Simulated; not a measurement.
Total energies of [TcO(CH3)4]- (C4H12OTc⁻) from the program at PBE0-D4/def2-TZVPD, gas phase (1 Eh = 27.2114 eV = 2625.5 kJ/mol). The reference geometry is relaxed at PBE-D4/def2-SVPD.

```json
{"state": "charge -1 singlet", "geometry": "reference", "energy (Eh)": "-315.54811"}
{"state": "charge 0 doublet", "geometry": "reference", "energy (Eh)": "-315.47307"}
{"state": "charge -1 triplet", "geometry": "relaxed at PBE-D4/def2-SVPD", "energy (Eh)": "-315.50576"}
```

In the def2 sets Tc takes a core potential; there is no spin–orbit coupling.

Problem. Work out the vertical ionisation energy to the doublet.

Solution. E(charge 0 doublet) − E(charge -1 singlet) = -315.47307 − (-315.54811) = 0.07504 Eh = 2.04 eV. For comparison, −ε of the highest occupied level is 0.68 eV at this level, 1.36 eV less.

Problem. Which of the charge -1 states is lowest, and how far above it are the others?

Solution. The singlet. triplet: -315.50576 − (-315.54811) = 0.04235 Eh = 111.2 kJ/mol.

Run times: 3 timed runs behind this (PBE0-D4/def2-TZVPD single point; inputs of 18 atoms) took 10 to 14 s of wall time each, on 4 threads of Intel Xeon Platinum 8488C. The hosts were shared, and the program was a development build.
